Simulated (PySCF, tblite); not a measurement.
Isomers of C4H9ClO2Si. Computed with GFN2-xTB (tblite): harmonic, unscaled wavenumbers at the GFN2-xTB geometry, gas phase. Against measured fundamentals such values can be off by several per cent, at times by over 20. Modes of hydrogen on silicon can be 10 to 20 % off. One conformer each.

Electronic energies: PBE0/pcSseg-1 single points on the GFN2-xTB geometries (PySCF, gas phase).

| SMILES | electronic energy, lowest = 0 (kJ/mol) |
| --- | --- |
| C[C@@H]1O[C@@H](CCl)O[SiH2]1 | 165.9 |
| CCO/C(=C/Cl)O[SiH3] | 240.9 |
| CC(C)OC(=O)[SiH2]Cl | 60.3 |
| ClC[SiH]1OCCCO1 | 24.5 |
| O[Si](O)(CCl)C1CC1 | 0.0 |
| C=CO[C@@H](CCl)O[SiH3] | 260.3 |
| CO/C=C\[C@@H](Cl)[SiH2]O | 210.0 |
| COCC(=O)[SiH2]CCl | 307.8 |

How do GFN2-xTB zero-point energies change the relative energies?

```csv
SMILES,ZPE (kJ/mol),of it from modes above 1550 cm⁻¹,electronic (kJ/mol),"with ZPE, lowest = 0 (kJ/mol)",lowest mode (cm⁻¹),rings
O[Si](O)(CCl)C1CC1,333.0,172.1,0.0,0.0,30,1
ClC[SiH]1OCCCO1,338.4,155.5,24.5,29.9,28,1
CC(C)OC(=O)[SiH2]Cl,324.5,164.7,60.3,51.9,10,0
C[C@@H]1O[C@@H](CCl)O[SiH2]1,328.0,152.7,165.9,160.9,46,1
CO/C=C\[C@@H](Cl)[SiH2]O,318.1,167.3,210.0,195.0,25,0
CCO/C(=C/Cl)O[SiH3],315.6,159.8,240.9,223.5,52,0
C=CO[C@@H](CCl)O[SiH3],314.9,159.9,260.3,242.2,36,0
COCC(=O)[SiH2]CCl,317.1,161.2,307.8,291.9,37,0
```

The zero-point energies span 23.5 kJ/mol, from `C=CO[C@@H](CCl)O[SiH3]` to `ClC[SiH]1OCCCO1`. The order is unchanged.

And how do the electronic energies of GFN2-xTB itself compare?

`O[Si](O)(CCl)C1CC1` 101.4; `ClC[SiH]1OCCCO1` 0.0; `CC(C)OC(=O)[SiH2]Cl` 106.7; `C[C@@H]1O[C@@H](CCl)O[SiH2]1` 112.7; `CO/C=C\[C@@H](Cl)[SiH2]O` 203.6; `CCO/C(=C/Cl)O[SiH3]` 132.9; `C=CO[C@@H](CCl)O[SiH3]` 171.5; `COCC(=O)[SiH2]CCl` 368.8 kJ/mol, lowest = 0. Against the energies above, taken from the same isomer `O[Si](O)(CCl)C1CC1`, the largest difference is 209.4 kJ/mol.

What do entropy and thermal enthalpy add at 298.15 K and 1 bar (rigid rotor, harmonic oscillator, one conformer each)?

| SMILES | point group | symmetry number | S (J/(mol K)) | H − H(0) (kJ/mol) | ZPE + H − H(0) − TS (kJ/mol) |
| --- | --- | --- | --- | --- | --- |
| O[Si](O)(CCl)C1CC1 | C1 | 1 | 441.8 | 31.49 | 232.8 |
| ClC[SiH]1OCCCO1 | C1 | 1 | 405.9 | 26.72 | 244.1 |
| C[C@@H]1O[C@@H](CCl)O[SiH2]1 | C1 | 1 | 407.3 | 27.51 | 234.1 |
| CCO/C(=C/Cl)O[SiH3] | Cs | 1 | 437.6 | 31.30 | 216.4 |
| C=CO[C@@H](CCl)O[SiH3] | C1 | 1 | 430.9 | 30.21 | 216.7 |
| COCC(=O)[SiH2]CCl | C1 | 1 | 453.5 | 32.17 | 214.1 |

Not tabulated: `CC(C)OC(=O)[SiH2]Cl` (lowest mode only 10 cm⁻¹); `CO/C=C\[C@@H](Cl)[SiH2]O` (lowest mode only 25 cm⁻¹).

Wall-clock times with 17 atoms in the input: PBE0/pcSseg-1 NMR shielding in PySCF (8 runs), 31 to 99 s each. They ran on one thread of various Arm Neoverse and Intel Xeon processors. The times give a sense of scale. The hosts were shared with other jobs.
